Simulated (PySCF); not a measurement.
From a computed spectrum to the compound

A species of 14 atoms with charge 0 has these harmonic modes (BP86, small Gaussian bases with core potentials, PySCF 2.14.0):

```
cm⁻¹  km/mol  symmetry
  28     0.8       a''
  75     2.0        a'
  85     0.8       a''
  86     2.5        a'
  90     4.0        a'
  94     1.1       a''
 113     1.2        a'
 133     0.1       a''
 148     6.8        a'
 207     0.3       a''
 213     0.8        a'
 297     3.7       a''
 302     0.3        a'
 306     0.4       a''
 340    63.7        a'
 347    62.3       a''
 390    13.6        a'
 432     3.1        a'
 449     2.7       a''
 450     5.9        a'
 456     0.2       a''
 465     9.6        a'
 469     0.2        a'
 478     3.4       a''
1049     1.8       a''
1055    15.1        a'
1335     7.7       a''
1339     4.2        a'
1364     6.7       a''
1366     8.9        a'
2851     1.4       a''
2853    98.5        a'
2981     0.1       a''
2984    20.1        a'
3056     2.6       a''
3056     0.7        a'
```

Question: Which species is it, and in which structure?

Answer: La(P5)(CH3)2 (singlet):
```xyz
14

La    0.0000   -0.5457   -1.0749
P     0.0000    2.1310    0.8459
P    -1.7491    0.9528    1.2297
P    -1.0776   -0.9931    1.8612
P     1.0776   -0.9931    1.8612
P     1.7491    0.9528    1.2297
C     2.0038    0.3846   -2.2196
H     1.8171    1.4323   -2.5534
H     3.0257    0.3451   -1.7890
H     1.9971   -0.2590   -3.1421
C    -2.0038    0.3846   -2.2196
H    -1.9971   -0.2590   -3.1421
H    -3.0257    0.3451   -1.7890
H    -1.8171    1.4323   -2.5534
```
Ideal gas at 298.15 K and 1 bar: S = 527.0 J/(mol K), Cp = 206.6 J/(mol K), H − H(0 K) = 41.5 kJ/mol (rigid rotor, harmonic modes, spin degeneracy alone; the modes under 60 cm⁻¹ make these uncertain). 
 The answer isn't unique; the calculation gave this one.

Time and hardware: the PySCF run behind this (14 atoms in its input) needed 6.1 min on 4 threads of AMD EPYC 9R45 (Zen 5). The host was shared with other jobs, which can slow a run.
